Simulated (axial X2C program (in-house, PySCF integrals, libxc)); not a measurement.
**Ω levels of AcF⁺ from open-shell CI on f0 s1 d(πδ)0**

Calculated with an axial X2C code built on PySCF integrals: two-component X2C with atomic mean-field Coulomb and Gaunt terms, basis Ac dyall-v3z, F dyall-v3z (cores contracted in-house). Orbitals come from Hartree–Fock averaged over the configuration Ac f0 s1 d(πδ)0; CI then distributes these electrons over the f, s, d(πδ) shells of Ac.

R = 2.090 Å (near the minimum of the configuration average).

Lowest levels of this model:

| Ω | energy (cm⁻¹) | g∥ | configuration |
| --- | --- | --- | --- |
| 1/2 | 0 | 2.00 | 100% s1 |
| 3/2 | 7427 | 2.01 | 100% d(πδ)1 |
| 5/2 | 8808 | 6.00 | 100% d(πδ)1 |
| 1/2 | 12492 | 0.12 | 100% d(πδ)1 |
| 3/2 | 14416 | 3.99 | 100% d(πδ)1 |

g∥ is the magnitude of 2⟨Lz + ge Sz⟩ for the +Ω component.

(1) From Ω and g∥ of the lowest level, whose 2⟨Lz + ge Sz⟩ is positive, find ⟨Sz⟩ and ⟨Lz⟩ (ge = 2.0023).

Occupations of the active spinors in the lowest level by ω, shell by shell in order of energy: -7/2: 0.00; -5/2: 0.00 0.00 0.00; -3/2: 0.00 0.00 0.00 0.00; -1/2: 0.00 0.00 0.00 0.00; 1/2: 0.00 0.00 1.00 0.00; 3/2: 0.00 0.00 0.00 0.00; 5/2: 0.00 0.00 0.00; 7/2: 0.00. The leading determinant has weight 1.00 among 4.

This point took 1.5 s on 1 thread of Arm Neoverse V1, with other jobs on the host.

Dynamic correlation is missing, so gaps between terms are too wide and other configurations may lie lower; the lowest level listed is that of this model, not necessarily the ground state. At most 6 roots were kept for each Ω > 0 (twice that for Ω = 0) within 2.2 eV of the lowest, so higher up levels can be missing between those listed; levels with Ω > 0 are doubly degenerate and listed once, Ω = 0 levels singly. States that fill the shells left empty in the average are placed too high.

## Answers

(1) Ω = ⟨Lz⟩ + ⟨Sz⟩ = 1/2 and ⟨Lz⟩ + ge⟨Sz⟩ = 1.000, so ⟨Sz⟩ = 0.50 and ⟨Lz⟩ = 0.00.
